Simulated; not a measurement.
Reaction (ligand exchange at a B–O bond): `CC(=O)OBF` + `O[SiH2][SiH3]` → `FBO[SiH2][SiH3]` + `CC(=O)O`

Computed with an electronic-structure code on PBE0-D4/def2-TZVP structures; ΔE is electronic, products minus reactants. CCSD(T)/CBS is the MP2 limit (def2-TZVPP, def2-QZVPP) plus CCSD(T) − MP2 in def2-TZVPP, frozen cores. Functionals use def2-TZVPP. B3LYP here is the variant with VWN-RPA as its local correlation; programs differ in this. Each species was taken in one conformer, which may not be the lowest.

`CC(=O)OBF`:

```xyz
10

C    -1.248   -1.071   -0.038
C     0.136   -0.550    0.153
O     1.129   -1.200    0.259
O     0.138    0.821    0.233
B     1.247    1.568   -0.045
F     1.160    2.850    0.249
H    -1.672   -0.663   -0.958
H    -1.881   -0.729    0.784
H    -1.234   -2.157   -0.077
H     2.225    1.130   -0.560
```

`O[SiH2][SiH3]`:

Cartesian coordinates in Å:
```
O -0.238 -0.735 1.922
Si -0.844 -0.406 0.419
Si 0.699 0.726 -0.941
H 0.558 -1.265 1.973
H -1.262 -1.656 -0.282
H -2.048 0.429 0.651
H 0.120 0.947 -2.294
H 1.941 -0.084 -1.090
H 1.072 2.044 -0.358
```

`FBO[SiH2][SiH3]`:

Cartesian coordinates in Å:
```
F 0.334 -2.072 0.479
B 0.357 -1.965 -0.851
O 0.174 -0.773 -1.432
Si -0.108 0.786 -0.908
Si -0.205 0.983 1.426
H 0.543 -2.951 -1.496
H -1.389 1.214 -1.527
H 0.988 1.622 -1.462
H 1.080 0.572 2.047
H -1.316 0.168 1.982
H -0.456 2.417 1.743
```

`CC(=O)O`:

Z-matrix (Å, degrees):
```
C
C 1 1.495
H 1 1.092 2 109.8
H 1 1.092 2 109.8 3 117.7
H 1 1.087 2 109.6 3 -121.2
O 2 1.200 1 126.0 3 121.1
O 2 1.346 1 111.6 3 -58.9
H 7 0.968 2 106.4 1 180.0
```

```tsv
level	ΔE (kJ/mol)	difference from CCSD(T)/CBS
r2SCAN-D4	-42.6	-2.6
PBE0-D4	-42.4	-2.4
B3LYP-D4	-42.9	-2.9
r2SCAN	-42.2	-2.2
PBE0	-40.8	-0.8
B3LYP	-39.9	0.1
CCSD/def2-TZVPP	-39.7	0.3
CCSD(T)/def2-TZVPP	-39.8	0.2
SCS-MP2/def2-QZVPP	-39.5	0.5
MP2/CBS(def2)	-40.6	-0.6
CCSD(T)/CBS	-40.0	0
```

Largest T1 diagnostic among the species: 0.015.

CCSD(T)/CBS has its own doubt, a few kJ/mol and more with outer-core shells, so smaller differences from it don't rank the levels.

Wall-clock times of runs on species here (8 to 11 atoms): PBE0-D4/def2-TZVPP single point (4 runs), 1.1 to 3 s each; r2SCAN-D4/def2-TZVPP single point (4 runs), 1.6 to 4.7 s each; PBE0-D4/def2-TZVP relaxation (4 runs), 20 to 28 s each; PBE0-D4/def2-TZVP vibrational analysis (3 runs), 43 s to 1.7 min each. They ran on 2 to 4 threads of various AMD EPYC and Arm Neoverse processors (where recorded). Some hosts were shared with other jobs. The program was a development build.
